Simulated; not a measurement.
`C#C[SiH2]P` + `BO` → `BO[SiH2]C#C` + PH₃ at 500 K and 1 bar (cleavage of the Si–P bond).

Gas-phase electronic energies from the program, PBE0-D4/def2-TZVP geometries. CCSD(T)/CBS is the MP2 limit (def2-TZVPP, def2-QZVPP) plus CCSD(T) − MP2 in def2-TZVPP, frozen cores. This one scheme is used for every species. One conformer a species, not always the lowest.

```csv
species,CCSD(T)/CBS energy (Eh),H − E (kJ/mol),S (J/(mol·K))
`C#C[SiH2]P`,-709.06864,185.0,391.8
`BO`,-101.80414,113.6,256.0
`BO[SiH2]C#C`,-468.17507,210.4,408.7
PH₃,-342.72256,81.5,231.4
```

H − E and S are ideal-gas, rigid-rotor, harmonic terms from PBE0-D4/def2-TZVP, for one conformer and one mirror image of each species. 1 Eh = 2625.50 kJ/mol, R = 8.31446 J/(mol·K).

Problem. By hand: ΔE, ΔH, ΔS and ΔG.

Solution. ΔE = (-468.17507) + (-342.72256) − (-709.06864) − (-101.80414) = -0.02485 Eh = -65.2 kJ/mol. Δ(H − E) = 210.4 + 81.5 − 185.0 − 113.6 = -6.7, so ΔH = -71.9 kJ/mol. ΔS = 408.7 + 231.4 − 391.8 − 256.0 = -7.7 J/(mol·K). ΔG = -71.9 − 500 × (-7.7)/1000 = -68.1 kJ/mol.

Problem. By hand: the equilibrium constant, and the temperature at which ΔG would vanish if ΔH and ΔS stayed fixed.

Solution. log₁₀ K = −ΔG/(RT ln 10) = 7.1. ΔG = 0 at ΔH/ΔS = 9338 K, far beyond where these terms or the molecules hold.

The number of gas molecules stays the same, so ΔS is small and ΔH decides. A doubt of 5 kJ/mol in ΔE shifts log₁₀ K by 0.5 here. Other conformers and mirror images would add mixing entropy, several J/(mol·K) or more a flexible species. Modes under 60 cm⁻¹, often nearly free rotors, make the harmonic entropy too high. These are equilibria of isolated gas molecules and say nothing of rates. Largest T1 diagnostic: 0.014 (customary marks: 0.02 for closed shells, 0.045 for open ones).

Wall-clock times of runs on species here (4 to 10 atoms): PBE0-D4/def2-TZVPP single point (4 runs), 0.65 to 4.2 s each; PBE0-D4/def2-TZVP relaxation (4 runs), 2.5 to 33 s each; CCSD(T)/def2-QZVPP single point (2 runs), 10 to 37 s each; MP2/def2-QZVPP single point (2 runs), 23 to 26 s each; CCSD(T)/def2-TZVPP single point (4 runs), 1 s to 4 min each; PBE0-D4/def2-TZVP vibrational analysis (4 runs), 8.5 s to 2.7 min each. They ran on 2 threads of Arm Neoverse V1 or Intel Xeon Platinum 8488C (where recorded). Some hosts were shared, and the program was a development build.
